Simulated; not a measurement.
Results of a calculation; reference values are marked as such.
Task: Bh III, 105 electrons, occupied as [Hg] 5f14 6p5 6d5 7s1 (not the ground configuration). Code: a radial shooting solver on a logarithmic mesh with Libxc functionals. Model: scalar-relativistic Kohn-Sham, r2SCAN, spin-unpolarised, spherical densities, finite nucleus; meta-GGA in the generalised Kohn-Sham scheme; Fermi nuclear charge, rms radius 5.97 fm (estimated from 0.836 A^(1/3) + 0.57 fm). Some entries of the table are withheld. Estimate them.

orbital  occ.  eigenvalue (hartree)  <r^2> (bohr^2)  <1/r> (bohr^-1)
1s          2             -6249.576       0.0001649            166.9
2s          2             -1246.401        0.002411            39.44
2p          6             -966.0431        0.002397            29.47
3s          2             -330.7868             (1)            14.23
3p          6             -255.2468         0.01807            11.51
3d         10             -204.6521         0.01534            10.43
4s          2             -92.72131         0.06988            6.227
4p          6             -68.17346         0.08609            5.200
4d         10             -48.80627         0.09295            4.666
4f         14             -30.16603         0.08550            4.312
5s          2             -23.37778          0.2775            2.908
5p          6             -15.39326          0.3650            2.425
5d         10              -8.50264          0.4774            2.061
6s          2              -4.42558           1.234            1.284
6p          5              -2.40558           1.943           0.9901
5f         14              -2.15279          0.8009              (2)
7s          1              -0.85739           7.158           0.5013
6d          5              -0.83669           4.222           0.6646
7p          0              -0.49105           13.01           0.3668

Result: 
(1) 3s <r^2> (bohr^2): 0.01558
(2) 5f <1/r> (bohr^-1): 1.583

Run time: the run behind this needed 0.14 s on one thread (processor not recorded).
